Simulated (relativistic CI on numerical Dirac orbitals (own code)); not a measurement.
## U LXXIV: q coefficients

Method of calculation: Dirac-Coulomb-Breit CI, orbitals from a KLI potential per configuration, derivatives by finite differences, unscaled Slater integrals, QED left out (own radial code, finite nucleus).

CI space (outside the closed core [Ne]): 3s2 3p6 3d, 3s2 3p5 3d2, 3s 3p6 3d2, 3s2 3p6 4s, 3s2 3p6 4p, 3p6 3d3, 3p5 3d4. Double excitations out of closed p, d and f shells are left out; levels of such configurations are missing from the list, as are those of other unlisted configurations, and high levels can miss mixing partners.

With x = (α/α₀)² − 1 an excitation energy changes as ω = ω₀ + qx; K = 2q/ω₀ is the relative enhancement. Terms are leading LS components, so labels can repeat.

Lowest level 3s2 3p6 3d 2D_3/2.

```
               Level  ω₀ (cm⁻¹)   q (cm⁻¹)      K
   3s2 3p6 3d 2D_5/2    1713960  1.771e+06   2.07
 3s2 3p5 3d2 4D°_3/2    2744886     267500  0.195
 3s2 3p5 3d2 4D°_1/2    2790796     298900  0.214
 3s2 3p5 3d2 4F°_5/2    2820673     265100  0.188
 3s2 3p5 3d2 2G°_7/2    2834221     245600  0.173
 3s2 3p5 3d2 2P°_3/2    3104747     297800  0.192
 3s2 3p5 3d2 4D°_5/2    4390437  2.026e+06  0.923
 3s2 3p5 3d2 4G°_9/2    4428522  2.004e+06  0.905
 3s2 3p5 3d2 4F°_7/2    4472161  2.021e+06  0.904
 3s2 3p5 3d2 4D°_3/2    4520565  2.037e+06  0.901
 3s2 3p5 3d2 4P°_5/2    4536085  2.026e+06  0.893
3s2 3p5 3d2 2H°_11/2    4542371   1.99e+06  0.876
 3s2 3p5 3d2 2G°_7/2    4562575  2.011e+06  0.881
 3s2 3p5 3d2 2S°_1/2    4642041  2.035e+06  0.877
 3s2 3p5 3d2 2F°_7/2    4685720  2.024e+06  0.864
 3s2 3p5 3d2 4D°_5/2    4705507  2.034e+06  0.864
 3s2 3p5 3d2 2G°_9/2    4734844  2.013e+06   0.85
 3s2 3p5 3d2 4S°_3/2    4748374  2.048e+06  0.863
 3s2 3p5 3d2 2D°_3/2    4947544  2.068e+06  0.836
 3s2 3p5 3d2 2F°_5/2    5011898  2.036e+06  0.813
 3s2 3p5 3d2 2P°_1/2    5072414  2.036e+06  0.803
3s2 3p5 3d2 4G°_11/2    6132918  3.756e+06   1.22
 3s2 3p5 3d2 2D°_5/2    6227462  3.784e+06   1.22
```

At this charge energies of transitions that change n are usually good to better than 1 %, and those within a shell (Δn = 0) to a few per cent.
